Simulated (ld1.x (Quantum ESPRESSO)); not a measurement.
## BLYP PAW dataset for tungsten, non-relativistic all-electron reference.

ld1.x (Quantum ESPRESSO) 7.5 input, shortened:

```
&input
   title='W', zed=74., rel=0, dft='BLYP', iswitch=3,
   config='[Xe] 4f14 5d4 6s2 6p0'
 /
 &inputp
   pseudotype=3, lpaw=.true., tm=.true., lloc=-1, rcloc=2.25,
   nlcc=.true., new_core_ps=.true., rcore=1.15,
   which_augfun='BESSEL', rmatch_augfun=1.40
 /
6
5S  1  0   2.00   0.00  1.50  1.90  0.0
6S  2  0   2.00   0.00  1.50  1.90  0.0
5P  2  1   6.00   0.00  1.70  1.80  0.0
6P  3  1   0.00   0.00  1.70  1.80  0.0
5D  3  2   4.00   0.00  2.35  2.92  0.0
5D  3  2   0.00  -0.10  2.35  2.92  0.0
 &test
   configts(1)='5s2 5p6 5d4 6s2 6p0'
 /
```

Results:

```
Configuration tests                       : test run stopped at test 5 of 7 (negative rho)
Lowest eigenvalue of the overlap operator : -0.11 (s channel); it is negative, so in a basis up to 400 Ry S is not positive definite and the file is unfit for use
```

The ghost test of this file was not conclusive. Its overlap operator is not positive definite in a basis up to 400 Ry (lowest eigenvalue s -0.11), so the file is unfit for use: the generalised eigenproblem breaks down once the basis is large enough, and its test numbers describe a broken file.

Generation and tests took about 2.6 s on one core of a shared server CPU.
